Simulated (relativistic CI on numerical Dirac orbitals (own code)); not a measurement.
# Electric-dipole transitions in Db⁴⁵⁺

These numbers are calculated, not measured: Dirac-Coulomb-Breit CI, KLI orbitals optimised for each configuration, model QED (radiative potential, 1s self-energy scaled to tabulated hydrogen-like ionisation energies), unscaled Slater integrals (own radial code, finite nucleus).

CI space (outside the closed core [Ar] 3d10 4s2): 4p6 4d10 4f14, 4p6 4d10 4f13 5s, 4p6 4d10 4f12 5s2, 4p6 4d10 4f13 5p, 4p6 4d10 4f12 5s 5p, 4p6 4d10 4f13 5d, 4p6 4d9 4f14 5s, 4p6 4d10 4f12 5p2, 4p6 4d10 4f12 5s 5d, 4p6 4d9 4f13 5s2, 4p6 4d10 4f13 5f, 4p6 4d10 4f12 5p 5d, 4p6 4d9 4f13 5s 5p, 4p6 4d9 4f14 5p, 4p6 4d10 4f13 6s, 4p6 4d10 4f13 5g, 4p6 4d10 4f12 5d2, 4p6 4d9 4f13 5p2, 4p6 4d9 4f13 5s 5d, 4p6 4d8 4f14 5s2, 4p6 4d10 4f13 6p, 4p6 4d9 4f14 5d, 4p5 4d10 4f13 5s2, 4p6 4d10 4f13 6d, 4p6 4d9 4f13 5p 5d, 4p5 4d10 4f14 5s, 4p6 4d8 4f14 5s 5p, 4p5 4d10 4f13 5s 5p, 4p6 4d10 4f13 6f, 4p6 4d9 4f14 5f, 4p6 4d10 4f13 7s, 4p6 4d9 4f13 5d2, 4p6 4d8 4f14 5p2, 4p6 4d8 4f14 5s 5d, 4p6 4d10 4f13 7p, 4p5 4d10 4f14 5p. Levels of other configurations are missing.

| λ vac (Å) | Lower | Upper | A (s⁻¹) | gf | Branching (%) |
| --- | --- | --- | --- | --- | --- |
| 23.288 | 4p6 4d10 4f13 5s 3F°_3 [5] | 4p6 4d9 4f14 5s 3D_2 [107] | 6.27e+12 | 2.55e+00 | 93.2 |
| 26.504 | 4p6 4d10 4f13 5s 1F°_3 [3] | 4p6 4d9 4f14 5s 1D_2 [81] | 4.59e+12 | 2.42e+00 | 95.6 |
| 26.531 | 4p6 4d10 4f13 5p 3D_3 [6] | 4p6 4d9 4f14 5p 3P°_2 [110] | 4.84e+12 | 2.56e+00 | 94.7 |
| 26.532 | 4p6 4d10 4f13 5p 3G_4 [7] | 4p6 4d9 4f14 5p 3F°_3 [111] | 4.36e+12 | 3.22e+00 | 90.2 |
| 26.549 | 4p6 4d10 4f13 5s 3F°_4 [2] | 4p6 4d9 4f14 5s 3D_3 [79] | 4.37e+12 | 3.23e+00 | 92.1 |
| 26.560 | 4p6 4d10 4f13 5p 3G_5 [10] | 4p6 4d9 4f14 5p 3F°_4 [288] | 4.09e+12 | 3.89e+00 | 64.5 |
| 36.815 | 4p6 4d10 4f12 5s 5p 3I°_7 [34] | 4p6 4d10 4f12 5s 5d 3K_8 [321] | 3.50e+12 | 1.21e+01 | 98.6 |
| 37.059 | 4p6 4d10 4f13 5p 3G_4 [7] | 4p6 4d10 4f13 5d 3G°_4 [43] | 1.77e+12 | 3.28e+00 | 57.6 |
| 37.121 | 4p6 4d10 4f13 5p 3D_3 [6] | 4p6 4d10 4f13 5d 3F°_3 [41] | 2.22e+12 | 3.20e+00 | 76.3 |
| 37.364 | 4p6 4d10 4f13 5p 3G_3 [8] | 4p6 4d10 4f13 5d 3H°_4 [54] | 2.94e+12 | 5.54e+00 | 97.8 |
| 37.392 | 4p6 4d10 4f13 5p 3G_4 [7] | 4p6 4d10 4f13 5d 3H°_5 [37] | 1.46e+12 | 3.36e+00 | 96.9 |
| 37.420 | 4p6 4d10 4f13 5p 3G_4 [7] | 4p6 4d10 4f13 5d 3H°_5 [36] | 1.48e+12 | 3.43e+00 | 96.9 |
| 37.646 | 4p6 4d10 4f13 5p 3D_3 [6] | 4p6 4d10 4f13 5d 3P°_2 [33] | 2.59e+12 | 2.75e+00 | 97.8 |
| 42.814 | 4p6 4d10 4f12 5s2 3H_6 [18] | 4p6 4d10 4f12 5s 5p 3H°_6 [136] | 2.50e+12 | 8.94e+00 | 99.9 |
| 42.820 | 4p6 4d10 4f12 5s2 3H_5 [22] | 4p6 4d10 4f12 5s 5p 3H°_5 [180] | 1.92e+12 | 5.80e+00 | 79.4 |
| 42.964 | 4p6 4d10 4f12 5s2 3F_4 [19] | 4p6 4d10 4f12 5s 5p 3G°_5 [138] | 2.08e+12 | 6.32e+00 | 83.6 |
| 43.067 | 4p6 4d10 4f12 5s2 3F_4 [19] | 4p6 4d10 4f12 5s 5p 3F°_4 [137] | 2.13e+12 | 5.33e+00 | 99.9 |
| 43.103 | 4p6 4d10 4f12 5s2 3H_4 [28] | 4p6 4d10 4f12 5s 5p 3I°_5 [223] | 2.46e+12 | 7.54e+00 | 99.6 |
| 43.112 | 4p6 4d10 4f12 5s2 1G_4 [23] | 4p6 4d10 4f12 5s 5p 3G°_5 [182] | 1.93e+12 | 5.91e+00 | 79.6 |
| 43.171 | 4p6 4d10 4f12 5s2 3H_5 [22] | 4p6 4d10 4f12 5s 5p 3I°_6 [174] | 2.45e+12 | 8.91e+00 | 99.9 |
| 43.201 | 4p6 4d10 4f12 5s2 1I_6 [26] | 4p6 4d10 4f12 5s 5p 1K°_7 [199] | 2.35e+12 | 9.86e+00 | 100.0 |
| 43.221 | 4p6 4d10 4f12 5s2 3H_6 [18] | 4p6 4d10 4f12 5s 5p 3I°_7 [134] | 2.46e+12 | 1.03e+01 | 100.0 |
| 43.337 | 4p6 4d10 4f12 5s2 3H_6 [18] | 4p6 4d10 4f12 5s 5p 3G°_5 [132] | 1.78e+12 | 5.50e+00 | 81.6 |
| 43.457 | 4p6 4d10 4f13 5s 3F°_4 [2] | 4p6 4d10 4f13 5p 3F_4 [13] | 1.07e+12 | 2.74e+00 | 59.5 |
| 43.939 | 4p6 4d10 4f13 5s 1F°_3 [3] | 4p6 4d10 4f13 5p 1F_3 [12] | 1.34e+12 | 2.71e+00 | 77.8 |
| 44.096 | 4p6 4d10 4f13 5s 3F°_4 [2] | 4p6 4d10 4f13 5p 3G_5 [10] | 1.74e+12 | 5.58e+00 | 100.0 |
| 44.098 | 4p6 4d10 4f13 5s 3F°_3 [5] | 4p6 4d10 4f13 5p 3G_4 [15] | 1.74e+12 | 4.56e+00 | 99.7 |
| 44.229 | 4p6 4d10 4f13 5s 1F°_3 [3] | 4p6 4d10 4f13 5p 1D_2 [11] | 1.61e+12 | 2.37e+00 | 99.6 |
| 68.436 | 4p6 4d10 4f13 5p 3G_4 [15] | 4p6 4d10 4f13 5d 3H°_5 [93] | 7.00e+11 | 5.40e+00 | 99.7 |
| 68.460 | 4p6 4d10 4f13 5p 3G_5 [10] | 4p6 4d10 4f13 5d 3H°_6 [68] | 6.78e+11 | 6.19e+00 | 99.8 |

Terms are leading LS components. Brackets give the number of a level in order of energy, since labels repeat. The list gives strong lines, with weight on those to low levels, without lines whose two gauges differ by over a factor of 2.5, among the lowest 400 of 4998 levels, so that lines to higher ones, which can be the strongest, are missing. Levels whose partners in the same complex of configurations lie outside the list can be far off, and so can their lines. Rates are taken at the computed energies, electric ones in the length gauge.

At this charge energies of transitions that change n are usually good to better than 1 %, and those within a shell (Δn = 0) to a few per cent.

LS names give the leading component of a level, which can be under half, so a name can repeat, a term be missing and a line seem to break the LS rules.

The calculation behind this took 6.7 s of wall time on one thread (processor not recorded).
